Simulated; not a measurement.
Values are calculated unless marked as measured or tabulated.
The dubnium ion Db2+, configuration [Rn] 5f14 6d2 7s1.

Code: a radial shooting solver on a logarithmic mesh with Libxc functionals. Model: scalar-relativistic Kohn-Sham, PBE, spin-polarised, spherical densities, finite nucleus; open shells are filled with parallel spins first (spin-orbit coupling, left out, can overturn this in heavy ions); Fermi nuclear charge, rms radius 5.96 fm (estimated from 0.836 A^(1/3) + 0.57 fm); hard spherical wall at 8 bohr.

Energy parts (hartree):
| part | energy |
|---|---|
| total | -39447.4124 |
| kinetic | 49649.1965 |
| electron-nucleus | -102778.3403 |
| Hartree | 14284.5950 |
| exchange-correlation | -602.8636 |

Orbitals (lengths in bohr, moments of r in powers of bohr; <r^-3> diverges for s and p1/2):
1s up: occ. 1; eigenvalue (hartree) -5940.388
1s down: occ. 1; eigenvalue (hartree) -5940.388
2s up: occ. 1; eigenvalue (hartree) -1172.916
2s down: occ. 1; eigenvalue (hartree) -1172.914
2p up: occ. 3; eigenvalue (hartree) -919.4808; <r^-3> 85360
2p down: occ. 3; eigenvalue (hartree) -919.4792; <r^-3> 85360
3s up: occ. 1; eigenvalue (hartree) -308.7636
3s down: occ. 1; eigenvalue (hartree) -308.7631
3p up: occ. 3; eigenvalue (hartree) -240.3966; <r^-3> 21840
3p down: occ. 3; eigenvalue (hartree) -240.3961; <r^-3> 21840
3d up: occ. 5; eigenvalue (hartree) -192.9691; <r^-3> 2102
3d down: occ. 5; eigenvalue (hartree) -192.9680; <r^-3> 2102
4s up: occ. 1; eigenvalue (hartree) -85.12624
4s down: occ. 1; eigenvalue (hartree) -85.12482
4p up: occ. 3; eigenvalue (hartree) -62.93044; <r^-3> 6148
4p down: occ. 3; eigenvalue (hartree) -62.92906; <r^-3> 6148
4d up: occ. 5; eigenvalue (hartree) -44.85311; <r^-3> 552.6
4d down: occ. 5; eigenvalue (hartree) -44.85147; <r^-3> 552.6
4f up: occ. 7; eigenvalue (hartree) -27.17639; <r^-3> 128.8
4f down: occ. 7; eigenvalue (hartree) -27.17491; <r^-3> 128.8
5s up: occ. 1; eigenvalue (hartree) -20.88217
5s down: occ. 1; eigenvalue (hartree) -20.87903
5p up: occ. 3; eigenvalue (hartree) -13.65399; <r^-3> 1656
5p down: occ. 3; eigenvalue (hartree) -13.65134; <r^-3> 1656
5d up: occ. 5; eigenvalue (hartree) -7.30435; <r^-3> 127.3
5d down: occ. 5; eigenvalue (hartree) -7.30150; <r^-3> 127.3
6s up: occ. 1; eigenvalue (hartree) -3.72986
6s down: occ. 1; eigenvalue (hartree) -3.71072
6p up: occ. 3; eigenvalue (hartree) -2.01045; <r^-3> 265.1
6p down: occ. 3; eigenvalue (hartree) -1.96894; <r^-3> 272.4
5f up: occ. 7; eigenvalue (hartree) -1.51008; <r^-3> 17.97
5f down: occ. 7; eigenvalue (hartree) -1.49937; <r^-3> 18.14
7s up: occ. 1; eigenvalue (hartree) -0.78907
6d up: occ. 2; eigenvalue (hartree) -0.71471; <r^-3> 9.592
7s down: occ. 0; eigenvalue (hartree) -0.70869
6d down: occ. 0; eigenvalue (hartree) -0.64144; <r^-3> 10.10
7p up: occ. 0; eigenvalue (hartree) -0.48470; <r^-3> 36.34
7d up: occ. 0; eigenvalue (hartree) -0.20525; <r^-3> 2.644
6f up: occ. 0; eigenvalue (hartree) -0.15195; <r^-3> 0.2928

The highest occupied level is 6d up at -19.448 eV. Summed over all electrons, <r^2> = 59.82 bohr^2, which gives a Langevin (diamagnetic) susceptibility term of -47.4 x 10^-6 cm^3/mol.

Timing: the calculation behind this took 0.36 s on one thread (processor not recorded).
